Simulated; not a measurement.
Saddle point of CH₆Cl₂OSi, closed shell (SiH₂Cl₂ ([Cl][SiH2][Cl]) + CH₄O ([CH3][OH]) → CH₅ClOSi ([CH3][O][SiH2][Cl]) + HCl; bonds formed: Si1–O7, Cl2–H6; bonds broken: Si1–Cl2, H6–O7), PBE0-D4/def2-TZVP structure:

```
11
angstrom
Si -0.6444 -0.2602 -1.1332
Cl 1.6684 0.3919 -1.9693
H -0.5505 -1.2356 -2.2277
H -1.7578 -0.7460 -0.2653
Cl -1.3173 1.6320 -1.5234
H 1.3592 -0.0387 -0.2728
O 0.5155 -0.4007 0.2286
C 0.2356 0.0842 1.5525
H -0.7722 -0.2346 1.8098
H 0.3048 1.1718 1.5706
H 0.9588 -0.3642 2.2303
```

Energies are electronic, without zero-point energy. Barriers and step energies count from the start structure reached by relaxing down the imaginary mode; all methods use the PBE0-D4 structures, on which another method's saddle can fall below an end. Computed with an electronic-structure code (basis: def2-TZVPP, with def2-QZVPP for the basis limit); correlated methods freeze the cores. B3LYP uses VWN-RPA correlation. Extrapolation: Hartree–Fock as exp(−7.88 √X), correlation as X^−2.97.

| method | barrier (kcal/mol) | step energy (kcal/mol) |
| --- | --- | --- |
| SPW92 | ? | -5.07 |
| PBE-D4 | 15.88 | -2.53 |
| BLYP-D4 | 17.77 | -4.52 |
| r2SCAN-D4 | 16.79 | -3.38 |
| B97M-V | 20.07 | -3.11 |
| PBE0-D4 | 17.66 | -2.46 |
| B3LYP-D4 | 19.00 | -4.34 |
| r2SCAN0-D4 | 17.97 | -3.17 |
| BHLYP-D4 | 21.00 | -4.23 |
| CAM-B3LYP-D4 | 18.83 | -5.26 |
| wB97X-V | 19.79 | -3.18 |
| wB97M-V | 18.70 | -2.80 |
| B2PLYP | ? | -4.81 |
| PBE-QIDH | ? | -3.46 |
| RPA on PBE | 21.04 | -4.79 |
| HF | 29.15 | -4.20 |
| MP2 | 18.77 | -4.56 |
| CCSD | 21.89 | -4.63 |
| CCSD(T) | 20.18 | -4.68 |

(1) Fill in the withheld barriers. (Judge from chemistry; the value comes from the calculation.)

T1 diagnostic: at most 0.011.

Answers

(1) By the calculation: SPW92 7.80; PBE-QIDH 18.60; B2PLYP 19.90 kcal/mol. Each is the energy of the saddle less that of the start structure, by the same method.

For comparison, the barrier by CCSD(T) at an estimated basis limit (MP2 extrapolated from triple and quadruple zeta, plus CCSD(T) − MP2 in triple zeta) is 19.10 kcal/mol.

The step is the kind of ligand exchange by which a precursor binds to a hydroxyl group, or is hydrolysed, in atomic layer deposition of oxides.

Labels in which every atom is bracketed show which atoms are joined, not bond orders.

For scale, one of the runs: CCSD(T)/def2-TZVPP, 272 basis functions, launched by `dft run in.yaml --threads 8 --pin off --events-out ev --progress --plain --max-ram 19148MiB`. Hardware: 8 CPU threads of an Arm Neoverse V2, shared host. Wall time 2.1 min; peak host memory 6.9 GiB.
